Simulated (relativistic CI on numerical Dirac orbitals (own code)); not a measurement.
**Cm XXII: sensitivity of the levels to the model**

Base calculation: Dirac-Coulomb-Breit CI, orbitals from a KLI potential per configuration, a model potential for QED, unscaled Slater integrals.

Configurations in the expansion (outside the closed core [Kr] 4d10 4f14): 5s2.5p6.5d7, 5s2.5p6.5d6.5f, 5s2.5p5.5d8, 5s2.5p6.5d6.6s, 5s2.5p4.5d9, 5s2.5p6.5d6.5g, 5s.5p6.5d8, 5s2.5p6.5d6.6p, 5s2.5p6.5d5.6s2, 5s2.5p6.5d5.5f.6s, 5s2.5p6.5d6.6d, 5p6.5d9, 5s2.5p6.5d5.6p2, 5s2.5p6.5d6.7s, 5s.5p5.5d9, 5s.5p6.5d6.6s2. Levels of other configurations are missing.

The lowest level and the first level of each name with at least 55 % of one term (blank where a level has no safe partner in the second run):

```
                Level  Base (cm⁻¹)  Shift (cm⁻¹)
   5s2.5p6.5d7 4F_9/2            0             0
   5s2.5p6.5d7 4F_7/2        97318        -97318
   5s2.5p6.5d7 4P_5/2       117615        -94315
  5s2.5p6.5d7 2H_11/2       131096        -91192
   5s2.5p6.5d7 2F_5/2       147202              
   5s2.5p6.5d7 2D_3/2       178940              
   5s2.5p6.5d7 4F_5/2       210287              
 5s2.5p5.5d8 4G°_11/2       988659       -141472
5s2.5p6.5d6.6s 6D_7/2      1073447
```

At this charge energies of transitions that change n are usually good to better than 1 %, and those within a shell (Δn = 0) to a few per cent. Terms inside the open d or f shell come out 10 to 20 % too wide with unscaled integrals.

Task: One thing was changed in a second run, which moved the levels as shown. Which?
A. QED terms removed
B. configuration mixing switched off
C. P86 correlation estimate
D. Breit term removed
E. non-relativistic limit

Result: E. Non-relativistic limit. Without relativity the fine structure collapses and s electrons lose their extra binding.

LS names give the leading component of a level, which can be under half, so a name can repeat, a term be missing and a line seem to break the LS rules.

Run times: of two timed runs behind this, the shorter took 2.8 s of wall time and the longer 3.8 s, on one thread (processor not recorded).
